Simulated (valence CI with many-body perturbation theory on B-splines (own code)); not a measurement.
Results of a calculation; reference values are marked as such.
## Run record, Bh XLIV

Level of theory: valence CI with perturbative core correlation (CI+MBPT): four valence electrons over a frozen Dirac-Fock core [Kr] 4d10 4f14, radial functions for each j: 6 s, 6 p, 5 d, 3 f, 1 g, with the one-electron correlation potential Σ1 (screened to all orders), the two-electron term Σ2, the three-electron term Σ3, Breit, model QED; selected single and double excitations, second order for the rest, scaled by the run's own slope (own B-spline code, finite nucleus).

Command, and the settings that its task file holds:

```sh
python run_cv.py task.json out
```

```
atom Bh  Z=107  mass_number=270  rms_radius_fm=5.9733
core [Kr] 4d10 4f14
valence 5s2 5p2
avg = 1
basis = S
breit = 1
cap = 10000
capref = 1200
cscale = 1
de = 0.0
dress = 0
eps = 2e-08
extrap = 1
h = 0.27
hh = 1
l2 = 3
lcore = 6
maxit = 60
n2 = 5
natural = 1
nlev = 20
nno = [3, 3, 3, 2, 1]
nroot = 26
nsp = [3, 3, 2, 1, 0]
pt2 = 1
qed = 1
rpa = 1
s1 = -1
s2 = 1
s3 = 1
screen = 1
tol = 2e-05
whole = 1
```

It took 110 s on 1 thread of Arm Neoverse N1 (shared host).

Log. The first blocks belong to the next ion, which gives the ionisation energy. Fields: 2J, parity (1 odd), roots, reference size, generating configurations, candidates as configurations/state functions, variational space P, stored matrix elements, Davidson steps; e2 is the range of second-order energies in hartree. The first line gives the box (bohr), its intervals, the orbitals and the steps of their self-consistent field. Window is the range of levels sought, series limit the energy at which the first omitted orbital would enter, core excitation an estimate of the first excitation out of the core, left out the lowest levels not solved, and shifts from estimates the range by which levels moved from their first estimate, all in cm⁻¹.

```
rmax 3.4 intervals 57 orbitals 36 references ['5s2 5p2', '5s 5p3', '5s2 5p 5d', '5s2 5p 5f', '5s 5p2 5d'] scf 4 t 2.4
2J=1 par=1 roots 2 ref 34 generators 3 cand 896/1311 P 558/817 nnz 0 it 0
2J=1 par=1 roots 2 ref 34 generators 8 cand 812/1230 P 665/971 nnz 0 it 0
   second order: generators 10 cand 860/1316 e2 -0.00000 -0.00000
reference levels 492, estimated 13, window 2664042 1/cm; series limit 6155033, core excitation 3330052
2J=0 par=0 roots 2 ref 27 generators 5 cand 1839/2947 P 801/1123 nnz 0 it 0
2J=0 par=0 roots 2 ref 27 generators 8 cand 2379/3983 P 1074/1560 nnz 0 it 4
   second order: generators 13 cand 4225/7693 e2 -0.00002 -0.00001
2J=2 par=0 roots 2 ref 45 generators 3 cand 1264/4705 P 1007/3013 nnz 1.3e+06 it 3
2J=2 par=0 roots 2 ref 45 generators 9 cand 3374/15508 P 1267/3841 nnz 1.9e+06 it 4
   second order: generators 15 cand 4861/21331 e2 -0.00002 -0.00002
2J=4 par=0 roots 2 ref 63 generators 5 cand 2183/11566 P 1140/3577 nnz 1.8e+06 it 4
2J=4 par=0 roots 2 ref 63 generators 11 cand 2957/16165 P 1357/4485 nnz 2.5e+06 it 4
   second order: generators 21 cand 4713/30300 e2 -0.00003 -0.00002
2J=4 par=1 roots 3 ref 71 generators 4 cand 1955/8099 P 1047/3598 nnz 1.7e+06 it 4
2J=4 par=1 roots 3 ref 71 generators 13 cand 4462/26616 P 1688/6134 nnz 4.1e+06 it 5
   second order: generators 19 cand 4077/25540 e2 -0.00003 -0.00001
2J=2 par=1 roots 2 ref 60 generators 3 cand 1161/3591 P 1132/3096 nnz 1.3e+06 it 4
2J=2 par=1 roots 2 ref 60 generators 11 cand 3550/16109 P 1444/4144 nnz 2e+06 it 5
   second order: generators 19 cand 5417/25760 e2 -0.00002 -0.00002
left out: unestimated 3866932, estimated 3119095, shifts from estimates -5 to 12
operators 9.9
```

The Davidson iterations converged. The settings are bad on purpose, so the numbers may not be properties of the ion.

No measured spectrum was set against this ion. As an estimate, large intervals hold to a few tenths of a per cent, small ones and those within an open d or f shell to about a per cent. The list stops below the first excitations out of the core. The start configuration was taken from a lighter ion of the sequence.

* Valence energy: -294.359 hartree
* Ionisation energy: 1880 eV
* Reference configurations for the orbitals: 5s2 5p2, 5s 5p3, 5s2 5p 5d, 5s2 5p 5f, 5s 5p2 5d
* Radial orbitals: 36
* Box radius: 3.394 bohr
* Largest variational space: 6134
* Lowest levels: (5s^2 5p1/2^2) J=0 0, (5s^2 5p1/2 5p3/2) J=1 1546600, (5s^2 5p1/2 5p3/2) J=2 1573300, (5s 5p1/2^2 5p3/2) J=2 2357700, (5s 5p1/2^2 5p3/2) J=1 2446900 cm⁻¹

Levels are named by their leading jj configuration (3d3/2^4 stands for four electrons in 3d with j = 3/2), which in mixed levels can hold well under half, so a name can repeat and another be missing.
